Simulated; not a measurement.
Cu(C2H4)(vinyl) (C4H7Cu). Charge 0, multiplicity 3. Geometry r2SCAN-D4/def2-SVP; atoms count from 1.

Cartesian coordinates in Å:
```
Cu 0.3335 -0.0540 0.0276
C 0.4377 -0.4244 -1.9701
C 0.6352 1.0045 -1.6848
H 1.3023 -1.0327 -2.2650
H -0.5180 -0.7409 -2.4069
H -0.1806 1.7003 -1.9182
H 1.6429 1.4306 -1.7718
C -0.0030 -0.3646 1.8314
C -1.1934 -0.3204 2.4297
H 0.9622 -0.5936 2.3194
H -2.1263 -0.0929 1.8989
H -1.2923 -0.5119 3.5099
```

At PBE0-D4/def2-TZVP a singlet of charge 0 lies 2.60 eV below the triplet, each at its own geometry.

Question: Estimate the Mulliken populations from the PBE0/def2-TZVP orbitals of the program.

Answer: 
```tsv
atom	charge (e)	spin (α − β)	d electrons
Cu1	0.17	0.63	9.50
C2	-0.38	0.47	–
C3	-0.38	0.47	–
H4	0.13	-0.01	–
H5	0.13	-0.01	–
H6	0.13	-0.01	–
H7	0.13	-0.01	–
C8	-0.01	0.32	–
C9	-0.36	0.06	–
H10	0.14	0.02	–
H11	0.15	0.01	–
H12	0.14	0.04	–
```
Mulliken values depend strongly on the basis.

Question: Where does the spin sit?

Answer: Summed by element: Cu 0.63, C 1.32, H 0.05, of 2 unpaired in all. Largest on single atoms: Cu1 0.63, C3 0.47, C2 0.47.

Question: And the Mayer bond orders between heavy atoms (over 0.3)?

Answer: Cu1–C2 0.59 (2.03 Å); Cu1–C3 0.59 (2.04 Å); Cu1–C8 0.79 (1.86 Å); C2–C3 1.04 (1.47 Å); C8–C9 2.00 (1.33 Å).
